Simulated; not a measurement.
Fractional charge and spin in the 6s shell of francium: the spin-up occupation runs from 0 to 1 and the spin-down occupation from 0 to 1; the fullest corner is Fr3+, [Xe] 4f14 5d10 6p(up 2, down 2) 6s(up 1, down 1). Method: scalar-relativistic Kohn-Sham, PBEsol, spin-polarised, spherical densities, finite nucleus; Fermi nuclear charge, rms radius of each element as measured or else 0.836 A^(1/3) + 0.57 fm; computed with a radial shooting solver on a logarithmic mesh with Libxc functionals. Energy (eV) above the fullest corner. The planes named below are the two flat planes that join the four corners, with an edge along up + down = one added electron.

down \ up        0     0.25     0.5    0.75       1
0          134.239  114.665  95.870  77.848  60.596
0.25       114.665   95.929  77.965  60.767  44.330
0.5         95.870   77.965  60.824  44.441  28.813
0.75        77.848   60.767  44.441  28.867  14.038
1           60.596   44.330  28.813  14.038   0.000

Corners above the fullest one (they belong to Fr4+ and the next ion): (up 1, down 0) 60.596 eV, (up 0, down 1) 60.596 eV, (up 0, down 0) 134.24 eV. With half an added electron in each spin the energy lies 0.228 eV from the planes, and with half an added electron in spin up alone -1.548 eV. The planes are only a guide here: the flat-plane condition holds for ground states with one frontier orbital, while this shell lies below other occupied shells, so the corners above the fullest one are inner-hole states and not the ground states of those ions.

Time and hardware: 15 timed runs behind this took 0.37 to 0.38 s of wall time each (median 0.37 s), on one thread (processor not recorded).
